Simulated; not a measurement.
Species: CF, net charge 1, singlet state. 
Geometry from a B3LYP-D3(BJ)/def2-TZVP optimisation:
```
C
F 1 1.1559
```
Charge +1, spin multiplicity 1.

Basis-set convergence of Hartree-Fock and CCSD correlation energies (hartree) with the program. Conventions: valence correlation only, UHF/UKS for unpaired electrons, spin-orbit terms neglected. No relativistic terms.

```json
[
 {"basis": "def2-SVPD", "functions": "43", "E(HF)": "-136.73282", "E(corr, CCSD)": "-0.29577"},
 {"basis": "def2-TZVPPD", "functions": "77", "E(HF)": "-136.90693", "E(corr, CCSD)": "-0.35965"},
 {"basis": "def2-QZVPPD", "functions": "129", "E(HF)": "(withheld)", "E(corr, CCSD)": "(withheld)"}
]
```

Question: Some entries are withheld; supply them.

Answer: 
- def2-QZVPPD, E(HF): -136.91326
- def2-QZVPPD, E(corr, CCSD): -0.38471
